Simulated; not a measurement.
Z-matrix (Å, degrees):
```
C
In 1 2.145
H 1 1.092 2 111.2
H 1 1.091 2 110.8 3 120.3
H 1 1.091 2 109.1 3 -120.4
C 2 2.145 1 137.9 3 -62.6
N 2 2.374 1 102.8 3 63.5
F 2 2.024 1 108.9 3 144.2
H 6 1.091 2 109.1 1 -176.6
H 6 1.091 2 110.8 1 -57.3
H 6 1.092 2 111.2 1 63.0
H 7 1.012 2 118.6 1 -5.4
H 7 1.012 2 118.6 1 -140.9
H 7 1.020 2 90.9 1 106.9
```

The species carries charge 0 and has multiplicity 1. In: def2 effective core potential.

Problem. List the PBE0/def2-TZVPP orbital energies in eV (the Gaussian-basis code of the program). (Estimate.)

Solution. The program gave: Occupied: -670.53, -392.45, -277.51, -277.51, -127.18, -83.64, -83.46, -83.37, -29.20, -25.50, -20.61, -20.33, -20.23, -20.16, -20.15, -18.43, -18.38, -14.64, -14.57, -11.53, -10.94, -10.84, -10.80, -10.74, -9.42, -8.94, -8.79, -8.18, -7.10. Lowest empty: -0.08, 0.37, 0.87, 1.04, 2.26, 2.42, 2.53, 2.93.
